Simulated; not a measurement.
Species: the actinium ion Ac2+. Configuration: [Rn] 7s1. Method: non-relativistic Kohn-Sham, exchange-only PBE, spin-polarised, spherical densities, point nucleus; open shells are filled with parallel spins first (spin-orbit coupling, left out, can overturn this in heavy ions); relativity is left out, which matters for an element this heavy; computed with a radial shooting solver on a logarithmic mesh with Libxc functionals.

Normalised radial functions P(r) = r R(r), r in bohr:

r          5d down  6s down    6p up
0.0006636   0.0000   0.0186   0.0003
0.001072    0.0000   0.0289   0.0008
0.001719    0.0000   0.0437   0.0019
0.002779    0.0002   0.0638   0.0048
0.004491    0.0007   0.0871   0.0115
0.007199    0.0028   0.1045   0.0262
0.01163     0.0103   0.0960   0.0556
0.0188      0.0353   0.0312   0.1029
0.03014     0.1046  -0.0913   0.1466
0.04871     0.2566  -0.1707   0.1148
0.07873     0.4376  -0.0092  -0.0672
0.1262      0.3316   0.2379  -0.2090
0.204      -0.3212  -0.0384   0.0692
0.3296     -0.6055  -0.3153   0.2748
0.5285      0.4125   0.3404  -0.2760
0.854       1.1981   0.2099  -0.2692
1.38        0.6430  -0.8071   0.6414
2.213       0.1075  -0.6753   0.7430
3.576       0.0037  -0.1299   0.2246
5.779       0.0000  -0.0045   0.0161
9.265       0.0000  0.0000   0.0001

5d down: eigenvalue -100.26 eV, 2 radial nodes at r = 0.166, 0.455 bohr, <r> = 0.951 bohr, 90 % of the charge inside 1.39 bohr. 6s down: eigenvalue -44.836 eV, 5 radial nodes at r = 0.0216, 0.0799, 0.197, 0.429, 0.939 bohr, <r> = 1.78 bohr, 90 % of the charge inside 2.52 bohr. 6p up: eigenvalue -32.538 eV, 4 radial nodes at r = 0.0682, 0.189, 0.434, 0.992 bohr, <r> = 2.01 bohr, 90 % of the charge inside 2.88 bohr.

Run time: the calculation behind this took 0.33 s (wall time) on one thread (processor not recorded).
